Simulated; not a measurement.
Two structures of CH6AlBrO, closed shell, reached by relaxing down either side of one saddle point (PBE0-D4/def2-TZVP). Energies are electronic, without zero-point energy. Computed with an electronic-structure code (basis: def2-TZVPP and def2-QZVPP); correlated methods freeze the cores. Filled d shells of the heavier atoms are correlated. The def2 sets are not built for correlating such inner shells, so the correlated values are less sure here. Extrapolation: Hartree–Fock as exp(−7.88 √X), correlation as X^−2.97. First:

```csv
atom,x (Å),y (Å),z (Å)
Al1,-0.5463,0.3741,0.0514
Br2,-0.5751,2.6107,-0.3481
C3,0.7220,-0.4037,1.2813
O4,-1.7879,-0.5630,-0.6145
H5,1.0381,0.2602,-1.8768
H6,0.7001,-0.4084,-1.9420
H7,1.7190,0.0235,1.1494
H8,0.4219,-0.2102,2.3153
H9,0.7852,-1.4866,1.1503
H10,-2.4771,-0.1967,-1.1664
```

Second:

```xyz
10
angstrom
Al -0.2564 -0.4781 -0.3904
Br -0.0318 2.4174 -0.7664
C 0.7233 -0.5597 1.2888
O -1.9597 -0.5487 -0.2859
H 0.8418 2.2118 -1.8712
H 0.4296 -0.6851 -1.8164
H 1.7185 -0.1140 1.2060
H 0.1875 -0.0484 2.0932
H 0.8610 -1.5993 1.6048
H -2.5140 -0.5960 -1.0625
```

(1) Which bonds change from the first to the second?

(2) Give the saddle point's structure and its height above each. (To be estimated.)

No T1 diagnostic of these runs exceeds 0.010.

Answers

(1) CH₄AlBrO ([CH3][Al]([OH])[Br]) + H₂ → CH₅AlO ([CH3][AlH][OH]) + HBr (still joined by a long Al–Br bond); bonds formed: Al1–H6, Br2–H5; bonds broken: H5–H6; bonds weakened to dative contacts: Al1–Br2.

(2) Computed: 157.2 kJ/mol above the first and 15.2 kJ/mol above the second (CCSD(T) at an estimated basis limit (MP2 extrapolated from triple and quadruple zeta, plus CCSD(T) − MP2 in triple zeta)).
```
10
angstrom
Al -0.2589 -0.2862 -0.3429
Br 0.1216 2.5264 -0.8591
C 0.7424 -0.5385 1.2945
O -1.9342 -0.5463 -0.3827
H 0.4784 1.3090 -1.6400
H 0.4955 -0.2040 -1.7869
H 1.7046 -0.0222 1.2622
H 0.1811 -0.1635 2.1542
H 0.9405 -1.6004 1.4694
H -2.4712 -0.4742 -1.1687
```

Labels in which every atom is bracketed show which atoms are joined, not bond orders.

For scale, one of the runs: CCSD(T)/def2-TZVPP, 236 basis functions, launched by `dft run in.yaml --threads 8 --pin off --events-out ev --progress --plain --max-ram 19148MiB`. Time: 85 s of wall clock on 8 CPU threads of an Arm Neoverse V1; the host was shared. Peak host memory: 4.3 GiB.
